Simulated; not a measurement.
All-electron atom: Tm II in [Xe] 4f13 6s1.

All-electron calculation, scalar-relativistic Kohn-Sham, exchange-only B88, spin-polarised, spherical densities, point nucleus; open shells are filled with parallel spins first (spin-orbit coupling, left out, can overturn this in heavy ions). Program: a radial shooting solver on a logarithmic mesh with Libxc functionals.

Energy parts (hartree):
part                   energy
total             -13564.4751
kinetic            14749.8084
electron-nucleus  -33331.5315
Hartree             5299.4278
exchange            -282.1797

Orbitals (lengths in bohr, moments of r in powers of bohr; <r^-3> diverges for s and p1/2; r(90%) holds 90 % of the orbital's charge):
orbital  occ.  eigenvalue (hartree)  r(90%)   <1/r>       <r^4>  <r^-3>
1s up       1             -2179.384  0.0363   79.11   8.072e-07       -
1s down     1             -2179.384  0.0363   79.11   8.072e-07       -
2s up       1             -367.8642   0.131   18.43   0.0001248       -
2s down     1             -367.8636   0.131   18.43   0.0001248       -
2p up       3             -324.8103   0.123   16.97  0.00009537   15140
2p down     3             -324.8098   0.123   16.97  0.00009537   15140
3s up       1             -82.83114   0.324   6.801    0.004692       -
3s down     1             -82.81471   0.324   6.802    0.004690       -
3p up       3             -69.79748   0.330   6.342    0.004970    3281
3p down     3             -69.78105   0.329   6.343    0.004968    3282
3d up       5             -53.71107   0.311   6.009    0.003888   433.3
3d down     5             -53.69849   0.311   6.010    0.003884   433.4
4s up       1             -16.48674   0.715   2.874      0.1140       -
4s down     1             -16.45187   0.715   2.874      0.1140       -
4p up       3             -12.20445   0.769   2.625      0.1514   742.8
4p down     3             -12.17007   0.769   2.625      0.1515   742.6
4d up       5              -6.52126   0.860   2.319      0.2359   82.44
4d down     5              -6.48735   0.860   2.318      0.2363   82.39
5s up       1              -2.17511    1.78   1.078       4.398       -
5s down     1              -2.15608    1.78   1.076       4.397       -
5p up       3              -1.20187    2.19  0.8850       9.997   89.75
5p down     3              -1.18434    2.18  0.8860       9.735   89.73
6s up       1              -0.33736    5.26  0.3456       326.2       -
4f up       7              -0.32969    1.42   1.688       3.359   11.42
4f down     6              -0.29861    1.43   1.685       3.185   11.38
6s down     0              -0.28182    5.37  0.3477       354.5       -
5d up       0              -0.22920    4.82  0.4478       228.5   2.470
6p up       0              -0.20426    6.89  0.2640       957.0   7.076
5d down     0              -0.18953    4.67  0.4704       215.5   2.820

The highest occupied level is 4f down at -8.126 eV. The density falls to 0.001 e/bohr^3 at r = 4.38 bohr.

Timing: the run behind this took 0.29 s on one thread (processor not recorded).
